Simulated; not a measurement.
Reactions of `C=C[Si](N)(F)Cl`.

Gas-phase electronic energies from the program, PBE0-D4/def2-TZVP geometries. CCSD(T)/CBS is the MP2 limit (def2-TZVPP, def2-QZVPP) plus CCSD(T) − MP2 in def2-TZVPP, frozen cores. This one scheme is used for every species. For Br, Ge outer-core shells are correlated without core-valence functions, which leaves a few kJ/mol of doubt a bond. Scalar relativity is left out up to krypton. One conformer a species, not always the lowest.

Task: Order these by ΔE at CCSD(T)/CBS, lowest first. (An estimate is asked.)
A. `C=C[Si](N)(F)Cl` + HBr → `N[Si](F)(Cl)Br` + `C=C`
B. `C=C[Si](N)(F)Cl` + NH₃ → `C=C[Si](N)(N)Cl` + H–F
C. `C=C[Si](N)(F)Cl` + CH₄ → `C=C[Si](C)(F)Cl` + NH₃
D. `C=C[Si](N)(F)Cl` + HCl → `C=C[Si](F)(Cl)Cl` + NH₃
E. `C=C[Si](N)(F)Cl` + `Cl[SiH2][NH][GeH3]` → `C=C[N]([GeH3])[SiH2]Cl` + `N[SiH](F)Cl`

Result: A (-0.86 eV), D (-0.32 eV), E (+0.51 eV), C (+0.66 eV), B (+0.82 eV).

Largest T1 diagnostic: 0.012, for `C=C[N]([GeH3])[SiH2]Cl`.

Wall-clock times of runs on species here: PBE0-D4/def2-TZVP relaxation (14 runs), 0.65 to 86 s each. They ran on 2 to 4 threads of various AMD EPYC, Arm Neoverse and Intel Xeon processors (where recorded), plus one NVIDIA H100 GPU for 3 of the runs. Some shared hosts and GPUs; development build.
